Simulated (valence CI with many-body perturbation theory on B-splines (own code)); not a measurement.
Forbidden lines of Lr LXXII

Computed by configuration interaction combined with many-body perturbation theory (CI+MBPT): four valence electrons over a frozen Dirac-Fock core [Ar] 3d10, a basis of 11 s, 11 p, 10 d, 8 f, 5 g, 2 h functions for each j, with the one-electron correlation potential Σ1, the two-electron term Σ2, the three-electron term Σ3, Breit, model QED; selected CI, second order for the rest, scaled by the run's own slope (own B-spline code, finite nucleus).

No measured spectrum was set against this ion. As an estimate, large intervals hold to a few tenths of a per cent, small ones and those within an open d or f shell to about a per cent. Among the levels kept, up to 620 cm⁻¹ of a level comes from second order outside the variational space, and about a tenth of that is noise between levels of different J, which matters for small intervals.

Lines 1 to 16 of 16 in falling wavelength, among levels below 2152.5 eV, chosen from the decays that carry over 1 % of a level's rate. Wavelengths and rates use the calculated energies. Electric multipoles are in the length gauge, E1 and E2 with the static RPA response of the core. S is in atomic units (e²a₀⁴ for E2 and M2, e²a₀⁶ for E3), for M1 in squared Bohr magnetons. Weak lines are less certain than strong ones. Lines between different terms over intervals too small for the method are left out, as are lines whose strength nearly cancels. The highest levels of a list are the least certain.

Levels are named by their leading jj configuration (3d3/2^4 stands for four electrons in 3d with j = 3/2), which in mixed levels can hold well under half, so a name can repeat and another be missing. Letters in brackets count levels of one name in rising energy.

```
λ vac (nm)                           Upper                   Lower  Type   A (s⁻¹)  S (a.u.)
     2.260  (4s 4p1/2 4p3/2 4d5/2) J=4 [a]  (4s 4p1/2^2 4d5/2) J=3    M1  8.66e+08  3.34e+00
     2.177          (4s^2 4p3/2 4d5/2) J=4  (4s^2 4p1/2 4d5/2) J=3    M1  8.42e+08  2.90e+00
     2.177          (4s^2 4p3/2 4d5/2) J=4  (4s^2 4p1/2 4d5/2) J=3    E2  7.40e+07  2.91e-03
     2.169          (4s^2 4p3/2 4d5/2) J=4  (4s^2 4p1/2 4d5/2) J=2    E2  1.34e+08  5.18e-03
     2.145          (4s^2 4p1/2 4p3/2) J=1      (4s^2 4p1/2^2) J=0    M1  1.10e+09  1.21e+00
     2.126              (4s^2 4p3/2^2) J=2  (4s^2 4p1/2 4p3/2) J=2    M1  8.37e+08  1.49e+00
     2.126              (4s^2 4p3/2^2) J=2  (4s^2 4p1/2 4p3/2) J=2    E2  3.23e+08  6.26e-03
     2.122          (4s^2 4p1/2 4p3/2) J=2      (4s^2 4p1/2^2) J=0    E2  1.86e+08  3.57e-03
     2.103              (4s^2 4p3/2^2) J=2  (4s^2 4p1/2 4p3/2) J=1    M1  8.43e+08  1.45e+00
     2.074              (4s^2 4p3/2^2) J=0  (4s^2 4p1/2 4p3/2) J=2    E2  5.21e+08  1.78e-03
     2.051              (4s^2 4p3/2^2) J=0  (4s^2 4p1/2 4p3/2) J=1    M1  1.80e+09  5.77e-01
     1.216      (4s 4p1/2 4p3/2 4d3/2) J=4  (4s^2 4p1/2 4p3/2) J=2    E2  2.59e+09  5.54e-03
     1.205          (4s 4p1/2^2 4d3/2) J=2      (4s^2 4p1/2^2) J=0    E2  3.03e+09  3.44e-03
     1.203           (4p1/2^2 4d3/2^2) J=2  (4s 4p1/2^2 4d3/2) J=2    E2  6.39e+09  7.17e-03
     1.185           (4p1/2^2 4d3/2^2) J=0  (4s 4p1/2^2 4d3/2) J=2    E2  9.91e+09  2.07e-03
    0.9900          (4s^2 4p1/2 4f5/2) J=2      (4s^2 4p1/2^2) J=0    E2  1.01e+10  4.30e-03
```

Time and hardware: a run of the calculation behind this took 2.3 min of wall time on one thread of Arm Neoverse V2. The host was shared, so the time is rough.
